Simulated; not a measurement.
C2HBCl, SMILES `C#C[B-]Cl` (lower singlet) (charge -1, multiplicity 1). This singlet lies 0.17 eV below the relaxed triplet at the level frozen-core SC-NEVPT2@CASSCF(2e,2o)/aug-cc-pVTZ.

Cartesian coordinates (Å):
```xyz
5

C     -1.3050    -0.0851     0.1127
C     -0.0851    -0.1679     0.1378
B      1.4090    -0.4221     0.2946
Cl     2.3448     0.8117    -0.7547
H     -2.3636    -0.1366     0.1926
```
Charge -1, spin multiplicity 1.

The restricted HF start is unstable towards unrestricted orbitals.

**Question.** Give the natural occupations of the active orbitals, the CASSCF energy and the corrected energy for frozen-core SC-NEVPT2@CASSCF(6e,6o)/aug-cc-pVTZ // B3LYP-D3(BJ)/def2-TZVPD run with an electronic-structure code.

**Answer.** 
```
Item                                              Value
-------------------  ----------------------------------
natural occupations  1.98, 1.94, 1.94, 0.06, 0.06, 0.02
CASSCF energy                              -560.5671 Ha
corrected energy                           -561.0482 Ha
```
